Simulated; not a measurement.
Reactions of `[SeH][SiH]1[NH][AlH]1`.

Program: an electronic-structure code. Geometries: PBE0-D4/def2-TZVP. ΔE: electronic, gas phase. CCSD(T)/CBS adds triple-zeta CCSD(T) − MP2 to the extrapolated MP2 energy (def2 sets, frozen cores). For Se outer-core shells are correlated without core-valence functions, which leaves a few kJ/mol of doubt a bond. Scalar relativity is left out up to krypton. Each species was taken in one conformer, which may not be the lowest.

Question: Order these by ΔE at CCSD(T)/CBS, lowest first. (Estimate.)
A. `[SeH][SiH]1[NH][AlH]1` + dimethyl ether → `COC[SeH]` + `[NH]1[AlH][SiH2]1`
B. `[SeH][SiH]1[NH][AlH]1` + dimethylamine → `CNC[SeH]` + `[NH]1[AlH][SiH2]1`
C. `[SeH][SiH]1[NH][AlH]1` + `C[SiH2]F` → `C[SiH](F)[SeH]` + `[NH]1[AlH][SiH2]1`

Answer: C (+0.09 eV), A (+1.18 eV), B (+1.27 eV).

Largest T1 diagnostic: 0.015, for `[NH]1[AlH][SiH2]1`.

Wall-clock times of runs on species here: PBE0-D4/def2-TZVP vibrational analysis (6 runs), 36 s to 1.9 min each. They ran on 2 to 4 threads of various AMD EPYC and Arm Neoverse processors (where recorded). Some shared hosts; development build.
